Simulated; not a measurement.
The gradient vanishes at this geometry of GeH2(SiH3)2 (point group Cs).

```xyz
11

Ge    -0.7179     0.0000    -0.6511
Si    -1.0601     0.0000     1.7048
H     -2.5100     0.0000     2.0352
H     -0.4317    -1.2079     2.3033
H     -0.4317     1.2079     2.3033
Si     1.6081     0.0000    -1.2047
H      2.4299     0.0000     0.0351
H      1.9526    -1.2093    -1.9976
H      1.9526     1.2093    -1.9976
H     -1.3959     1.2397    -1.2654
H     -1.3959    -1.2397    -1.2654
```
Charge 0, spin multiplicity 1.

Question: A frequency calculation with PBE0/def2-TZVP, restricted follows. What does it show?

Answer: First-order saddle, 86i cm⁻¹. Modes (cm⁻¹): 86i, 83, 92, 299, 335, 369 (the lowest ones). The lowest imaginary mode moves mainly H8, H9, H7. Stepping along it and relaxing lowers the energy by 3.10 kJ/mol: the bonds are kept, in a shape that is tetrahedral (that point against this one: another conformation, H–Si–Ge–Si torsions 59/60/61/179/180° against 0/60/120/180°), and the point group is then C2v (minimum).
